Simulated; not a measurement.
U+, configuration [Rn] 5f1 6d1 7s1.5 7p1.5 (fractional occupations, a model configuration). Calculated with a radial shooting solver on a logarithmic mesh with Libxc functionals: Dirac Kohn-Sham, LDA (Slater exchange, Perdew-Wang correlation), spin-unpolarised, spherical densities, point nucleus; open shells fill j = l - 1/2 first.

Radial electron density D(r) = 4 pi r^2 rho(r):

| r (bohr) | D(r) (e/bohr) |
|---|---|
| 0.0006411 | 12.86 |
| 0.0007524 | 15.97 |
| 0.0008829 | 19.76 |
| 0.001036 | 24.34 |
| 0.001216 | 29.84 |
| 0.001427 | 36.37 |
| 0.001674 | 44.03 |
| 0.001949 | 52.40 |
| 0.002288 | 62.38 |
| 0.002684 | 73.47 |
| 0.00315 | 85.43 |
| 0.003697 | 97.90 |
| 0.004338 | 110.3 |
| 0.005091 | 121.9 |
| 0.005974 | 131.7 |
| 0.007011 | 138.8 |
| 0.008228 | 142.4 |
| 0.009655 | 142.1 |
| 0.01133 | 138.4 |
| 0.0133 | 132.6 |
| 0.0156 | 127.2 |
| 0.01831 | 125.0 |
| 0.02149 | 128.9 |
| 0.02502 | 138.9 |
| 0.02936 | 154.2 |
| 0.03445 | 169.4 |
| 0.04043 | 177.7 |
| 0.04744 | 174.8 |
| 0.05567 | 162.2 |
| 0.06533 | 148.2 |
| 0.07667 | 144.0 |
| 0.08997 | 153.7 |
| 0.1056 | 168.6 |
| 0.1239 | 171.6 |
| 0.1454 | 153.3 |
| 0.1706 | 124.2 |
| 0.2002 | 106.8 |
| 0.235 | 111.3 |
| 0.2757 | 123.1 |
| 0.321 | 120.0 |
| 0.3767 | 96.08 |
| 0.4421 | 66.36 |
| 0.5188 | 47.49 |
| 0.6088 | 40.67 |
| 0.7144 | 36.54 |
| 0.8384 | 29.35 |
| 0.9839 | 21.04 |
| 1.155 | 15.00 |
| 1.355 | 11.47 |
| 1.59 | 8.774 |
| 1.866 | 6.122 |
| 2.19 | 3.905 |
| 2.57 | 2.531 |
| 3.015 | 1.824 |
| 3.539 | 1.363 |
| 4.119 | 0.9422 |
| 4.834 | 0.5304 |
| 5.673 | 0.2353 |
| 6.657 | 0.07952 |
| 7.813 | 0.01983 |
| 9.168 | 0.003517 |
| 10.76 | 0.0004243 |

D(r) has 4 maxima, at r = 0.00884, 0.0421, 0.117, 0.292 bohr, and minima at 0.0180, 0.0743, 0.208 bohr, inside which lie 2.07, 10.90, 30.13 electrons.

The run behind this needed 0.2 s (wall time) on one thread (processor not recorded).
